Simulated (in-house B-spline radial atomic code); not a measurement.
Settings and results of a run for Mt⁶⁹⁺. Method: scalar-relativistic (X2C) r2SCAN, spin-polarised, spherical fractional occupations, Fermi nucleus of rms radius 6.01962 fm. Calculated with a B-spline radial code for spherical atoms.

Command:
```bash
python run_scf.py task.json out
```
Settings (nuclear radius in fm, mass in u):
```
Z                109
configuration    [Kr] 4d4
hamiltonian      x2c
method           r2scan
spin_polarised   True
nucleus          fermi
rms_radius       6.01962
atomic_mass      277.15353
speed_of_light   137.035999084
```

Output (hartree, bohr):
```
 radial grid: 54 intervals, B-splines of order 8, outer radius 1.4921 bohr

 iter        energy (Eh)    residual
    1      -39496.112163    3.18e-01
    2      -39496.127873    2.15e-03
    3      -39496.127875    1.06e-03
    4      -39496.127875    5.22e-04
    5      -39496.127875    2.71e-05
    6      -39496.127875    3.36e-06
    7      -39496.127875    3.86e-08

 total energy                    -39496.12788
 kinetic                           56285.1496
 electron-nucleus                -101891.8985
 Hartree                            6605.2779
 exchange-correlation               -494.6569

 orbital      occ     eigenvalue          <r>       <r^2>       <1/r>       r_max
 1s up      1.000     -6684.9595   0.00928966 0.000130468     215.277    0.004519
 1s down    1.000     -6684.9575   0.00928962 0.000130466     215.277    0.004519
 2s up      1.000     -1470.6357    0.0420799  0.00217928     53.5361      0.0359
 2s down    1.000     -1470.2231     0.042073  0.00217864     53.5501     0.03589
 2p up      3.000     -1179.6970    0.0418431  0.00217439     31.5827     0.03183
 2p down    3.000     -1179.3245    0.0418345  0.00217359     31.5895     0.03182
 3s up      1.000      -503.7937     0.110754   0.0142154     18.3081      0.1039
 3s down    1.000      -503.6719     0.110755   0.0142126     18.2975      0.1039
 3p up      3.000      -424.5101     0.117886   0.0162528     12.5797      0.1099
 3p down    3.000      -424.3722     0.117845    0.016237      12.579        0.11
 3d up      5.000      -368.6652     0.109593   0.0139762     10.8864     0.09127
 3d down    5.000      -368.3500       0.1096   0.0139733     10.8831     0.09137
 4s up      1.000      -236.4896     0.224803   0.0571944     8.20265      0.2225
 4s down    1.000      -235.5237     0.224821   0.0572177     8.20567      0.2224
 4p up      3.000      -207.7395     0.241497   0.0663616     6.21676      0.2402
 4p down    3.000      -206.7826     0.241657   0.0664534      6.2108      0.2401
 4d up      4.000      -185.5574     0.242448   0.0674132     5.52651      0.2386
```

Run time, properties included: 0.24 s on 1 thread of Intel(R) Xeon(R) Platinum 8488C (shared host).

One-electron X2C: radii and densities carry no picture-change correction, so inner-shell <1/r> comes out high (for 1s by about 2 % at Z = 33, 5 % at 54, 10 % at 75, 30 % at 118) and <r> low.
